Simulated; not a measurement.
Program: an electronic-structure code.

Input file:

```yaml
accuracy: low
crystal:
  lattice:
    - [8.22684, 0.0, 0.0]
    - [0.0, 8.22684, 0.0]
    - [0.0, 0.0, 8.22684]
  atoms:
    - { symbol: O, position: [0.53683121, 0.02716812, 0.57355112] }
    - { symbol: C, position: [0.62675321, 0.11885976, 0.52406377] }
    - { symbol: O, position: [0.71859706, 0.771312, 0.26547538] }
    - { symbol: C, position: [0.77026047, 0.85045625, 0.36126014] }
    - { symbol: O, position: [0.29343442, 1.03147086, 0.25912383] }
    - { symbol: C, position: [0.18321639, 1.05844052, 0.18275127] }
    - { symbol: O, position: [0.4629797, 0.39769895, 0.16907478] }
    - { symbol: C, position: [0.51103609, 0.43043537, 0.29589651] }
    - { symbol: O, position: [0.39796175, 0.80556263, 0.83890648] }
    - { symbol: C, position: [0.4130752, 0.72480487, 0.95022491] }
    - { symbol: O, position: [0.59045826, 0.54470721, 0.64822985] }
    - { symbol: C, position: [0.71100251, 0.50517794, 0.70093989] }
    - { symbol: O, position: [0.75423796, 0.21037381, 0.93864158] }
    - { symbol: C, position: [0.66362565, 0.1150568, 0.97661028] }
    - { symbol: O, position: [0.96343377, 0.74333334, 0.96556173] }
    - { symbol: C, position: [0.89340433, 0.81642808, 0.87458253] }
    - { symbol: O, position: [0.03621279, 0.21616599, 0.50493916] }
    - { symbol: C, position: [-0.04284655, 0.14851467, 0.59612351] }
    - { symbol: O, position: [0.18644827, 0.61093975, 0.5043604] }
    - { symbol: C, position: [0.16554687, 0.73567255, 0.5616602] }
    - { symbol: O, position: [0.22500371, 0.32196356, 0.80565316] }
    - { symbol: C, position: [0.26743662, 0.19872958, 0.85255293] }
    - { symbol: O, position: [0.89483021, 0.44509122, 0.25579303] }
    - { symbol: C, position: [1.02167129, 0.41578814, 0.21580817] }
basis:
  ecutwfc: 420.0
kpoints:
  mp_grid: { grid: [1, 1, 1] }
hamiltonian:
  xc: pbe
  dispersion: d3bj
scf:
  occupations: { method: fermi_dirac, width: 0.05 }
  lower_state_search: "off"
  max_iter: 76
md:
  timestep: 1
  n_steps: 25
  ensemble: nvt_langevin
  initial_velocities: maxwell_boltzmann
  seed: 949383
```

Launched with:

```bash
$ dft run input.yaml --threads 1 --pin off --max-ram 3072MiB --backend cpu --events-out ev --progress --plain --runs-dir out
```

Task: What happens when this is run?

Result: The input was rejected before any iteration.

```
Error: invalid value for `md.temperature`: is required — the nvt_* ensembles, npt_langevin and the maxwell_boltzmann velocity draw need a target temperature in K
```

Cost: the PBE-D3(BJ) dynamics run behind this (24 atoms in its input) lasted 0.02 s of wall time on one thread of Intel Xeon 6975P-C (Granite Rapids). The host was shared, and the program was a development build.
